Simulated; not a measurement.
Tc2+, 41 electrons, occupied as [Kr] 4d5. All-electron calculation, Dirac Kohn-Sham, LDA (Slater exchange, Perdew-Wang correlation), spin-unpolarised, spherical densities, finite nucleus; open shells fill j = l - 1/2 first; Fermi nuclear charge, rms radius 4.4112 fm. Program: a radial shooting solver on a logarithmic mesh with Libxc functionals.

Radial electron density D(r) = 4 pi r^2 rho(r):

```
   r/bohr * D(r) (the largest magnitude, 67.5, reaches the edge; | marks zero)
 0.003232 |     *
 0.003732 |      *
  0.00431 |        *
 0.004978 |          *
 0.005749 |             *
 0.006639 |                *
 0.007668 |                   *
 0.008855 |                       *
  0.01023 |                           *
  0.01181 |                               *
  0.01364 |                                   *
  0.01575 |                                      *
  0.01834 |                                         *
  0.02118 |                                           *
  0.02446 |                                            *
  0.02825 |                                           *
  0.03262 |                                         *
  0.03768 |                                       *
  0.04351 |                                     *
  0.05025 |                                     *
  0.05803 |                                       *
  0.06702 |                                          *
   0.0774 |                                               *
  0.08939 |                                                    *
   0.1032 |                                                      *
   0.1202 |                                                     *
   0.1388 |                                                *
   0.1603 |                                         *
   0.1851 |                                    *
   0.2138 |                                  *
   0.2469 |                                    *
   0.2852 |                                        *
   0.3293 |                                         *
   0.3803 |                                       *
   0.4392 |                                *
   0.5073 |                       *
   0.5858 |               *
   0.6766 |          *
   0.7876 |         *
   0.9096 |         *
    1.051 |         *
    1.213 |        *
    1.401 |      *
    1.618 |    *
    1.869 |  *
    2.158 | *
    2.492 |*
    2.879 *
    3.324 *
    3.839 *
    4.469 *
    5.162 *
    5.961 *
    6.885 *
```

D(r) has 4 maxima, at r = 0.0243, 0.107, 0.329, 0.970 bohr, and minima at 0.0487, 0.212, 0.800 bohr, inside which lie 2.06, 11.09, 29.29 electrons.

The run behind this took 0.16 s (wall time) on one thread (processor not recorded).
